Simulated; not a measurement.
Isolated molecules relaxed with PBE0-D4/def2-TZVP; ΔE leaves out vibrations. CCSD(T)/CBS is the MP2 limit (def2-TZVPP, def2-QZVPP) plus CCSD(T) − MP2 in def2-TZVPP, frozen cores. DFT in def2-TZVPP. For Ge outer-core shells are correlated without core-valence functions, which leaves a few kJ/mol of doubt a bond. Scalar relativity is left out up to krypton. One conformer a species, not always the lowest.

`[BH2][AlH][CH2][SiH3]` + `O=[C](O)[GeH3]` → `BO[C](=O)[GeH3]` + `[AlH2][CH2][SiH3]`  (cleavage of the B–Al bond)

```json
{"level": "BHLYP-D4", "ΔE (kJ/mol)": "-144.7"}
{"level": "CCSD(T)/def2-SVP", "ΔE (kJ/mol)": "-153.0"}
```

**Question.** What does CCSD(T)/CBS give? (Best estimate.)

**Answer.** Computed: -138.2 kJ/mol. The listed levels differ from it by -6.5, -14.8 kJ/mol.

**Question.** What do rigid-rotor, harmonic-oscillator terms from PBE0-D4/def2-TZVP frequencies (298.15 K, 1 bar) make of the CCSD(T)/CBS value? (Estimate.)

**Answer.** The program gave: ΔZPE = -4.7 kJ/mol, ΔH = -143.9 kJ/mol, ΔS = -20 J/(mol·K), ΔG = -137.8 kJ/mol. Modes under 50 cm⁻¹ make the entropy rough.

Largest T1 diagnostic among the species: 0.015.

Leaving LDA and LC-ωPBE aside and taking each functional with its dispersion term where it has one, the values, not all of them listed here, spread over 19.7 kJ/mol, from CAM-B3LYP-D4 to PBE-D4. LDA lies −8.9 kJ/mol from PBE without D4. From BLYP to BHLYP (50 % exact exchange), in def2-TZVPP and without D4, ΔE moves by −7.0 kJ/mol. At CCSD(T), def2-SVP lies −14.7 kJ/mol from the extrapolated value and def2-TZVPP −1.2 kJ/mol.

CCSD(T)/CBS has its own doubt, a few kJ/mol and more with outer-core shells, so smaller differences from it don't rank the levels.

Wall times of runs on species here (8 to 12 atoms): PBE-D4/def2-TZVPP single point (4 runs), 1.6 to 3.9 s each; PBE0-D4/def2-TZVPP single point (4 runs), 1.7 to 4.3 s each; CAM-B3LYP-D4/def2-TZVPP single point (4 runs), 1.9 to 5.5 s each; CCSD(T)/def2-SVP single point (4 runs), 1.1 to 10 s each; PBE0-D4/def2-TZVP relaxation (4 runs), 10 s to 2.2 min each; CCSD(T)/def2-TZVPP single point (4 runs), 18 s to 9.5 min each. They ran on 2 to 4 threads of various Arm Neoverse and Intel Xeon processors. The hosts were shared, and the program was a development build.
